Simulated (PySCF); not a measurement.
Geometry:
| atom | x (Å) | y (Å) | z (Å) |
| --- | --- | --- | --- |
| In1 | 0.491 | -0.072 | -2.212 |
| N2 | 0.396 | -0.069 | 0.202 |
| C3 | 1.452 | -0.982 | 0.634 |
| C4 | 0.681 | 1.285 | 0.669 |
| C5 | -0.903 | -0.567 | 0.681 |
| C6 | -2.103 | 0.255 | 0.260 |
| H7 | 1.503 | -1.040 | 1.738 |
| H8 | 2.421 | -0.642 | 0.246 |
| H9 | 1.256 | -1.989 | 0.238 |
| H10 | -0.061 | 1.991 | 0.277 |
| H11 | 0.680 | 1.337 | 1.775 |
| H12 | 1.670 | 1.595 | 0.303 |
| H13 | -1.007 | -1.592 | 0.293 |
| H14 | -0.866 | -0.645 | 1.788 |
| H15 | -3.021 | -0.251 | 0.591 |
| H16 | -2.152 | 0.365 | -0.834 |
| H17 | -2.105 | 1.260 | 0.706 |
| H18 | 2.230 | 0.061 | -2.292 |
| H19 | -0.454 | 1.354 | -2.554 |
| H20 | -0.245 | -1.643 | -2.409 |

Geometry: PBE0-D3(BJ)/def2-SVP; GIAO absolute shieldings from PySCF 2.14, gas phase, scalar relativity only through the core potential, averaged over equivalent atoms.

At PBE0/pcSseg-1 (def2-TZVP on In) (205 basis functions, 49 s wall time on 1 thread of an Arm Neoverse V1, shared host):
```
               atoms  σ (ppm)
                  N2    211.1
                  C5    127.7
               C3/C4    137.9
                  C6    169.7
         H18/H19/H20    26.24
H7/H8/H9/H10/H11/H12    29.01
             H13/H14    29.02
         H15/H16/H17    29.94
```

Problem. Estimate the result of repeating the calculation with KT2/pcSseg-1 (def2-TZVP on In).

Solution. 
| atoms | σ at KT2/pcSseg-1 (def2-TZVP on In) | change |
| --- | --- | --- |
| N2 | 200.3 | -10.8 |
| C5 | 124.3 | -3.4 |
| C3/C4 | 135.6 | -2.3 |
| C6 | 167.2 | -2.5 |
| H18/H19/H20 | 25.89 | -0.35 |
| H7/H8/H9/H10/H11/H12 | 28.82 | -0.19 |
| H13/H14 | 28.82 | -0.20 |
| H15/H16/H17 | 29.80 | -0.14 |

The largest change is at N2 (nitrogen bonded to 3 C, In). Cost: 205 basis functions, 61 s wall time on 1 thread of an Arm Neoverse V1, shared host. The order of the carbon signals is the same at both levels.

In is described by an effective core potential, so it has no shielding of its own here; spin–orbit effects on the atoms bonded to it, which can be large, are absent, and the values of these neighbours are rough. The averaged H atoms aren't alike in the static structure (σ from 28 to 30 ppm); the average presumes fast exchange among these sites.
